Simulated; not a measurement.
Basis-set extrapolation for C2H8B2, SMILES `BB(C)C` (PBE0-D4/def2-TZVP geometry, frozen core, the Gaussian-basis code of the program). Multiplicity 1, RHF reference.

```tsv
	def2-TZVPP	def2-QZVPP
HF	-129.780159	-129.786487
MP2 correlation	-0.555033	-0.589831
CCSD(T) correlation	-0.631472	not run
```

Energies in hartree. Use E(X) = E(∞) + A·exp(−7.88·√X) for Hartree–Fock and E(X) = E(∞) + B·X^(−2.97) for correlation, with X = 3 and 4, and add CCSD(T) minus MP2 of the smaller set to the MP2 limit.

What is the CCSD(T) energy at the basis-set limit?

HF limit: -129.786487 + (-0.006328) × 0.13774 = -129.78736. MP2 limit: -0.589831 + (-0.034798) × 0.74074 = -0.61561. Higher-order term: -0.631472 − (-0.555033) = -0.07644. Total: -130.47941 hartree, 178.0 kJ/mol below CCSD(T)/def2-TZVPP.

Wall-clock times of runs on this molecule (12 atoms): PBE0-D4/def2-TZVPP single point, 2.7 s; CCSD(T)/def2-TZVPP single point, 5.7 min. They ran on 2 threads of Arm Neoverse V2. The hosts were shared, and the program was a development build.
